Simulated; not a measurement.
Consider the formal exchange of groups at the Sn–H bond: `[CH3][SnH3]` + `COCOC=O` → `[CH3][SnH2][CH]=O` + `COCO`.

Computed with an electronic-structure code on PBE0-D4/def2-TZVP structures; ΔE is electronic, products minus reactants. CCSD(T)/CBS adds triple-zeta CCSD(T) − MP2 to the extrapolated MP2 energy (def2 sets, frozen cores). This one scheme is used for every species. Functionals use def2-TZVPP. def2 core potentials past Kr. For Sn outer-core shells are correlated without core-valence functions, which leaves a few kJ/mol of doubt a bond. Each species was taken in one conformer, which may not be the lowest.

```json
{"level": "PBE-D4", "ΔE (kJ/mol)": "60.0"}
{"level": "r2SCAN-D4", "ΔE (kJ/mol)": "68.9"}
{"level": "r2SCAN", "ΔE (kJ/mol)": "68.8"}
{"level": "MP2/def2-TZVPP", "ΔE (kJ/mol)": "60.6"}
```

(1) What does CCSD(T)/CBS give? (An estimate is asked.)

Largest T1 diagnostic among the species: 0.015.

Answers

(1) Computed: +52.6 kJ/mol. The listed levels differ from it by 7.4, 16.3, 16.2, 8.0 kJ/mol.

In def2-TZVPP, CCSD(T) changes the Hartree–Fock value by −14.8 kJ/mol (the triples alone add −0.0 kJ/mol) and MP2 changes it by −14.0 kJ/mol. From PBE to PBE0 (25 % exact exchange), in def2-TZVPP and without D4, ΔE moves by +4.5 kJ/mol.

CCSD(T)/CBS has its own doubt, a few kJ/mol and more with outer-core shells, so smaller differences from it don't rank the levels.

Wall times of runs on species here (8 to 12 atoms): PBE-D4/def2-TZVPP single point (4 runs), 0.9 to 2.5 s each; PBE0-D4/def2-TZVP vibrational analysis (2 runs), 30 s to 3.2 min each. They ran on 2 to 4 threads of AMD EPYC 7R13 or Arm Neoverse V2 (where recorded). Some hosts were shared, so the times are rough. The program was a development build.
